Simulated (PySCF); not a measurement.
Input of a response calculation (the driver script's job line, then coordinates in Å):

```
{"job": {"kind": "uv", "xc": "PBE0", "basis": "def2-SVPD", "ip": true, "nstates": 10}, "charge": 0, "multiplicity": 1}
Nb     0.051411     0.010722    -1.540730
N     -0.008418    -0.003705     0.188717
C     -0.055542    -0.011335     1.605824
H      0.310534     0.944534     2.017127
H     -1.087902    -0.163076     1.964158
H      0.570013    -0.821763     2.016508
F      1.859396     0.021910    -2.022693
F     -0.828247     1.565046    -2.099925
F     -0.811225    -1.542344    -2.128976
```

Level of theory: TDDFT PBE0/def2-SVPD, vertical, gas phase, core orbitals frozen in the response, def2 core potentials past Kr in PySCF 2.14.0, density-fitted response routines. Job line and output are in the format of a driver script around the code.

Problem. Give the output without the SCF cycles.

Solution. 
```
converged SCF energy = -450.7180779574

Static polarisability (au): isotropic 59.383, principal 49.337 49.415 79.396

Singlet excitations
state   eV       nm        f      main configurations
  1   4.7274    262.3   0.00000   H->L 0.32, H-1->L+1 0.30, H->L+1 0.18
  2   4.9846    248.7   0.00190   H-1->L 0.39, H->L+1 0.39, H-1->L+1 0.11
  3   4.9857    248.7   0.00205   H-1->L+1 0.39, H->L 0.39, H->L+1 0.11
  4   5.2708    235.2   0.02592   H-1->L 0.27, H->L+1 0.26, H-1->L+1 0.15
  5   5.9831    207.2   0.01134   H->L+2 0.96
  6   5.9852    207.2   0.01113   H-1->L+2 0.96
  7   6.1811    200.6   0.00001   H-1->L+4 0.45, H->L+5 0.43
  8   6.4304    192.8   0.00089   H->L+5 0.30, H-1->L+4 0.28, H-1->L+5 0.20
  9   6.4309    192.8   0.00076   H->L+4 0.29, H-1->L+5 0.29, H->L+5 0.20
 10   6.9836    177.5   0.00016   H->L+3 0.95

Triplet excitations (Tamm-Dancoff, eV): 4.1305 4.3979 4.3998 4.6575
Vertical ionisation energy (delta-SCF) = 10.2902 eV
```

Geometry: PBE0-D3(BJ)/def2-SVP; no solvent, vibrations or thermal averaging. Atoms past krypton carry effective core potentials; spin–orbit coupling is left out.

The species is Nb(NMe)F3 (`C[N]=[Nb]([F])([F])[F]`).

H and L stand for HOMO and LUMO.

All these states lie below the vertical ionisation energy of 10.29 eV (ΔSCF).

Time and hardware: the TDDFT PBE0/def2-SVPD run behind this (9 atoms in its input) took 84 s of wall time on one thread (processor not recorded).
